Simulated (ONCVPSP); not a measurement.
**Pseudopotential generation for terbium (Tb): ONCV, PBE, scalar-relativistic.**

- Element: terbium (Tb)
- Generator: ONCVPSP 4.0.1
- Type: optimised norm-conserving Vanderbilt (ONCV)
- Functional: PBE
- Relativity: scalar-relativistic
- Frozen core: [Kr] 4d10
- Valence charge: 19
- Reference configuration: 4f9 5s2 5p6 6s1.5 6p0.5
- Partial waves: 5s+6s: rc 2.25 bohr, ncon 4, nbas 8, qcut 4.8 1/bohr, 2 projectors; 5p+6p: rc 2.65 bohr, ncon 3, nbas 7, qcut 4.5 1/bohr, 2 projectors; d scattering state at 0.2 Ha: rc 2.35 bohr, ncon 4, nbas 9, qcut 4.7 1/bohr, 2 projectors, debl 3.7 Ha; 4f: rc 1.00 bohr, ncon 3, nbas 8, qcut 17.8 1/bohr, 2 projectors, debl 2.5 Ha
- Local potential: polynomial inside 0.75 bohr (lpopt 5, dvloc0 0 Ha)
- Core correction: Teter function, fcfact 3.25, rcfact 1.15

All-electron outer shells of the reference configuration (PBE, scalar-relativistic, ld1.x):

```tsv
shell	level (eV)	outermost node (bohr)	outermost maximum (bohr)
4d	-147.63	0.26	0.55
5s	-48.22	0.64	1.18
5p	-25.56	0.69	1.35
6s	-4.11	1.60	3.49
4f	-3.74	–	0.56
6p	-1.50	1.95	4.77
```

Task: Does this generation succeed?

Result: No. ONCVPSP 4.0.1 stopped with "sratom123: lschfb convergence ERROR n,l,iter= 4 3 4": the all-electron bound-state solver failed for one shell.

Timing: the ONCVPSP run behind this lasted 0.07 s of wall time on one thread (processor not recorded). The command was `oncvpsp.x < Tb.dat > Tb.out`.
